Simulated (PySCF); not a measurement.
C3H7BN2, SMILES C1B(N)NCC=1. Atoms are numbered in the order given.

```xyz
13

N      0.0069    -2.2144     0.0000
B      0.0263    -0.7974     0.0000
C      1.2750     0.1689     0.0000
C      0.7915     1.4227     0.0000
C     -0.7166     1.4668     0.0000
N     -1.1074     0.0721     0.0000
H     -0.8389    -2.7674     0.0000
H      0.8543    -2.7636     0.0000
H      2.3470    -0.0511     0.0000
H      1.3781     2.3484     0.0000
H     -1.0893     2.0146     0.8883
H     -1.0893     2.0146    -0.8883
H     -2.0892    -0.1630     0.0000
```

The structure is a stationary point at ωB97X-D3(BJ)/def2-SVP. The structure was generated by enumeration, and PubChem lists no compound with its InChIKey, so it may never have been made. The values are those of a single conformer.

Two levels are set side by side: PBE/pcSseg-1 (PySCF) and PBE0/pcSseg-1 (PySCF). GIAO shifts against BF3 (¹¹B), NH3 (¹⁵N), TMS (¹H), TMS (¹³C) at the same level; non-relativistic, no solvent, atoms listed together averaged. Differences are taken from unrounded values.

```tsv
quantity	PBE
δ(¹⁵N) of N1 (ppm)	61.4
δ(¹¹B) of B2 (ppm)	15.4
δ(¹³C) of C3 (ppm)	138.7
δ(¹³C) of C4 (ppm)	156.0
δ(¹³C) of C5 (ppm)	61.7
δ(¹⁵N) of N6 (ppm)	94.3
δ(¹H) of H9 (ppm)	6.46
δ(¹H) of H10 (ppm)	7.22
δ(¹H) of H11, H12 (ppm)	4.34
δ(¹H) of H13 (ppm)	2.71
```

Q: These are the PBE values. What does PBE0 give? (Estimate from the structure and the level; the computed values follow.)

A: 
```json
[
 {"quantity": "δ(¹⁵N) of N1 (ppm)", "PBE0": "56.8", "PBE minus PBE0": "4.7"},
 {"quantity": "δ(¹¹B) of B2 (ppm)", "PBE0": "17.0", "PBE minus PBE0": "-1.6"},
 {"quantity": "δ(¹³C) of C3 (ppm)", "PBE0": "140.6", "PBE minus PBE0": "-1.9"},
 {"quantity": "δ(¹³C) of C4 (ppm)", "PBE0": "159.5", "PBE minus PBE0": "-3.5"},
 {"quantity": "δ(¹³C) of C5 (ppm)", "PBE0": "58.9", "PBE minus PBE0": "2.8"},
 {"quantity": "δ(¹⁵N) of N6 (ppm)", "PBE0": "85.6", "PBE minus PBE0": "8.7"},
 {"quantity": "δ(¹H) of H9 (ppm)", "PBE0": "6.51", "PBE minus PBE0": "-0.05"},
 {"quantity": "δ(¹H) of H10 (ppm)", "PBE0": "7.30", "PBE minus PBE0": "-0.08"},
 {"quantity": "δ(¹H) of H11, H12 (ppm)", "PBE0": "4.15", "PBE minus PBE0": "0.19"},
 {"quantity": "δ(¹H) of H13 (ppm)", "PBE0": "2.65", "PBE minus PBE0": "0.06"}
]
```

Rough cost on one machine, each run with all the roots and properties that it gave: PBE0 against PBE within a factor of 2.
